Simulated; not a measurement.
Consider the substitution at a C–C bond: `C=CC(C)(C)C` + `[OH][Ge][SH]` → `C[S][Ge][OH]` + `C=CC(C)C`.

Computed with an electronic-structure code on PBE0-D4/def2-TZVP structures; ΔE is electronic, products minus reactants. CCSD(T)/CBS adds triple-zeta CCSD(T) − MP2 to the extrapolated MP2 energy (def2 sets, frozen cores). Functionals use def2-TZVPP. B3LYP here is the variant with VWN-RPA as its local correlation; programs differ in this. For Ge outer-core shells are correlated without core-valence functions, which leaves a few kJ/mol of doubt a bond. Scalar relativity is left out up to krypton. Each species was taken in one conformer, which may not be the lowest.

Question: Is it downhill or uphill in electronic energy at CCSD(T)/CBS, and by how much? (An estimate is asked.)

Answer: The calculation gave: Uphill: ΔE = +0.22 eV.

Question: What do these levels give: r2SCAN-D4, ωB97X-V, PBE, r2SCAN, B3LYP, HF/def2-TZVPP, CCSD/def2-TZVPP, HF/def2-QZVPP, MP2/def2-QZVPP, SCS-MP2/def2-QZVPP, HF/CBS(def2), CCSD/CBS(def2)? (Best estimate.)

Answer: the program gave: r2SCAN-D4 0.18, ωB97X-V 0.21, PBE 0.11, r2SCAN 0.17, B3LYP 0.11, HF/def2-TZVPP 0.16, CCSD/def2-TZVPP 0.26, HF/def2-QZVPP 0.16, MP2/def2-QZVPP 0.25, SCS-MP2/def2-QZVPP 0.22, HF/CBS(def2) 0.16, CCSD/CBS(def2) 0.22 eV.

Largest T1 diagnostic among the species: 0.015.

In def2-TZVPP, CCSD(T) changes the Hartree–Fock value by +0.10 eV (the triples alone add +0.00 eV) and MP2 changes it by +0.11 eV. The D4 term adds +0.05 eV with B3LYP and +0.03 eV with PBE0; it sums over pairs of atoms, weighted by their polarisabilities, and B3LYP, whose exchange is more repulsive, gets the larger term.

Wall times of runs on species here (5 to 18 atoms): PBE0-D4/def2-TZVPP single point (4 runs), 2.2 to 7.5 s each on 2 to 4 threads, plus one NVIDIA H100 GPU for one of the runs; PBE0-D4/def2-TZVP vibrational analysis, 52 s on 2 threads. They ran on AMD EPYC 7R13 or Arm Neoverse V1 (where recorded). Some hosts and some GPUs were shared, so the times are rough. The program was a development build.
